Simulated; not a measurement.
Isoelectronic series with 32 electrons, each ion in its NIST ground configuration. All-electron calculation, Dirac Kohn-Sham, PBEsol, spin-unpolarised, spherical densities, point nucleus; open shells fill j = l - 1/2 first. Program: a radial shooting solver on a logarithmic mesh with Libxc functionals. Total energies (hartree) and mean radii <r> (bohr) (* marks an orbital that is empty in some or all of the ions):

\begin{tabular}{lrrrrrrr}
ion & configuration & E (hartree) & 4d3/2* & 4p3/2* & 4p1/2 & 4s1/2 & 3d5/2 \\ \hline
W42+ & [Ar] 3d10 4s2 4p2 & -15010.9450 & 0.3986 & 0.4118 & 0.3921 & 0.3960 & 0.1795 \\
Os44+ & [Ar] 3d10 4s2 4p2 & -15972.7127 & 0.3830 & 0.3967 & 0.3765 & 0.3808 & 0.1734 \\
Pt46+ & [Ar] 3d10 4s2 4p2 & -16971.0222 & 0.3685 & 0.3825 & 0.3620 & 0.3665 & 0.1678 \\
Hg48+ & [Ar] 3d10 4s2 4p2 & -18006.8673 & 0.3550 & 0.3693 & 0.3483 & 0.3531 & 0.1624 \\
Pb50+ & [Ar] 3d10 4s2 4p2 & -19081.3297 & 0.3425 & 0.3570 & 0.3355 & 0.3404 & 0.1574 \\
Po52+ & [Ar] 3d10 4s2 4p2 & -20195.5894 & 0.3307 & 0.3454 & 0.3234 & 0.3285 & 0.1527 \\
Rn54+ & [Ar] 3d10 4s2 4p2 & -21350.9369 & 0.3198 & 0.3345 & 0.3120 & 0.3172 & 0.1483 \\
Ra56+ & [Ar] 3d10 4s2 4p2 & -22548.7880 & 0.3094 & 0.3242 & 0.3012 & 0.3066 & 0.1441 \\
Th58+ & [Ar] 3d10 4s2 4p2 & -23790.7010 & 0.2997 & 0.3145 & 0.2910 & 0.2964 & 0.1402 \\
U60+ & [Ar] 3d10 4s2 4p2 & -25078.3971 & 0.2906 & 0.3054 & 0.2813 & 0.2867 & 0.1364 \\
Pu62+ & [Ar] 3d10 4s2 4p2 & -26413.7853 & 0.2820 & 0.2967 & 0.2720 & 0.2775 & 0.1329 \\
Cm64+ & [Ar] 3d10 4s2 4p2 & -27798.9921 & 0.2738 & 0.2885 & 0.2631 & 0.2687 & 0.1295 \\
Cf66+ & [Ar] 3d10 4s2 4p2 & -29236.3978 & 0.2660 & 0.2807 & 0.2547 & 0.2603 & 0.1263 \\
Fm68+ & [Ar] 3d10 4s2 4p2 & -30728.6814 & 0.2587 & 0.2732 & 0.2466 & 0.2522 & 0.1232 \\
No70+ & [Ar] 3d10 4s2 4p2 & -32278.8763 & 0.2517 & 0.2662 & 0.2388 & 0.2444 & 0.1203 \\
Rf72+ & [Ar] 3d10 4s2 4p2 & -33890.4402 & 0.2450 & 0.2594 & 0.2313 & 0.2369 & 0.1175 \\
Sg74+ & [Ar] 3d10 4s2 4p2 & -35567.3448 & 0.2387 & 0.2530 & 0.2240 & 0.2296 & 0.1148 \\
Hs76+ & [Ar] 3d10 4s2 4p2 & -37314.1907 & 0.2327 & 0.2468 & 0.2170 & 0.2226 & 0.1123 \\
Ds78+ & [Ar] 3d10 4s2 4p2 & -39136.3596 & 0.2269 & 0.2409 & 0.2102 & 0.2158 & 0.1098 \\
\end{tabular}

Cost: 19 timed runs behind this took 0.14 s of wall time each, on one thread (processor not recorded).
